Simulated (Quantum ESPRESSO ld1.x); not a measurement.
Results of a calculation; reference values are marked as such.
Md57+, 44 electrons, occupied as [Kr] 4d8.

Code: ld1.x of Quantum ESPRESSO 7.5. Model: Dirac Kohn-Sham, relativistic LDA (MacDonald-Vosko exchange, VWN5 correlation), spin-unpolarised, spherical densities, point nucleus; open shells fill j = l - 1/2 first.

Energy parts (eV):
total: -905801
kinetic: 1196710
electron-nucleus: -2270920
Hartree: 177330
exchange-correlation: -8921

Orbitals (lengths in bohr, moments of r in powers of bohr; <r^-3> diverges for s and p1/2):
orbital	occ.	eigenvalue (eV)	<r^-3>	small-component weight
1s1/2	2	-148096.034	-	1.59e-01
2s1/2	2	-31190.670	-	3.81e-02
2p1/2	2	-30247.935	-	3.82e-02
2p3/2	4	-24184.056	49310	3.10e-02
3s1/2	2	-10319.729	-	1.35e-02
3p1/2	2	-9905.453	-	1.34e-02
3p3/2	4	-8442.212	13100	1.13e-02
3d3/2	4	-7835.842	2352	1.12e-02
3d5/2	6	-7554.029	1711	1.07e-02
4s1/2	2	-4664.871	-	5.85e-03
4p1/2	2	-4478.424	-	5.75e-03
4p3/2	4	-4000.967	4457	5.03e-03
4d3/2	4	-3727.691	803.0	4.85e-03
4d5/2	4	-3635.497	572.3	4.69e-03
5s1/2	0	-2631.438	-	3.08e-03
5p1/2	0	-2541.270	-	3.02e-03
5p3/2	0	-2336.926	1966	2.74e-03

The highest occupied level is 4d5/2 at -3635.5 eV. For comparison, the ionisation energy in NIST's Atomic Spectra Database is 3675 eV (theoretical). In exact Kohn-Sham theory the highest level is minus the ionisation energy, but local and semilocal functionals leave it too shallow, through self-interaction and a potential that decays too fast; potentials with the right tail come closer.

Beside tabulated values, note that spin-unpolarised runs miss the spin-polarisation part of the exchange energy of open shells.

Time and hardware: the run behind this took 0.89 s on one thread of Intel Xeon at 2.6 GHz. The host was shared with other jobs.
